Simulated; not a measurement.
**Reading a saddle point**

A first-order saddle point of CH5BCl2O, singlet, PBE0-D4/def2-TZVP, with one imaginary mode of 1423i cm⁻¹:

| atom | x (Å) | y (Å) | z (Å) |
| --- | --- | --- | --- |
| B1 | -0.5134 | 0.1570 | 1.0541 |
| O2 | 0.4791 | -0.4960 | 0.1103 |
| C3 | 0.3962 | -0.3482 | -1.3049 |
| Cl4 | -1.1523 | -0.9698 | 2.2812 |
| Cl5 | -1.6757 | 1.2977 | 0.3042 |
| H6 | 0.8841 | 0.4143 | 0.8851 |
| H7 | 0.4428 | 0.9174 | 1.6590 |
| H8 | 0.3481 | 0.7023 | -1.5963 |
| H9 | 1.2861 | -0.8135 | -1.7252 |
| H10 | -0.4948 | -0.8612 | -1.6675 |

Program: an electronic-structure code. Basis: def2-TZVPP and def2-QZVPP. Cores are frozen in the correlated methods. Extrapolation: Hartree–Fock as exp(−7.88 √X), correlation as X^−2.97.

(1) Which contacts change along the imaginary mode, and what lies on either side? (Judge from chemistry; the calculation decides.)

(2) Which side is lower, and how far does the saddle lie above each? (To be estimated.)

The T1 diagnostic stays at or below 0.012.

Results:

(1) Computed: The step is CH₃BCl₂O ([CH3][O][B]([Cl])[Cl]) + H₂ → BHCl₂ ([Cl][BH][Cl]) + CH₄O ([CH3][OH]) (still joined by a long B–O bond), with the molecules in contact on both sides. Shortening one way: B1–H7, O2–H6; lengthening the same way: B1–O2, H6–H7.
```json
{"pair": "B1–H7", "one side (Å)": "3.19", "saddle (Å)": "1.36", "other side (Å)": "1.20"}
{"pair": "O2–H6", "one side (Å)": "3.11", "saddle (Å)": "1.26", "other side (Å)": "0.97"}
{"pair": "B1–O2", "one side (Å)": "1.33", "saddle (Å)": "1.52", "other side (Å)": "1.62"}
{"pair": "H6–H7", "one side (Å)": "0.75", "saddle (Å)": "1.02", "other side (Å)": "2.36"}
```

(2) Computed: The side with B1–O2, H6–H7 short is lower by 13.12 kcal/mol; the saddle lies 47.41 kcal/mol above it and 34.29 kcal/mol above the other (CCSD(T) at an estimated basis limit (MP2 extrapolated from triple and quadruple zeta, plus CCSD(T) − MP2 in triple zeta); electronic energies).

Labels in which every atom is bracketed show which atoms are joined, not bond orders.

For scale, one of the runs: CCSD(T)/def2-TZVPP, 247 basis functions, launched by `dft run in.yaml --threads 4 --pin off --events-out ev --progress --plain --max-ram 9574MiB`. Hardware: 4 CPU threads of a Oxide Virtual Turin-like, shared host. Wall time 100 s; peak host memory 5.1 GiB.
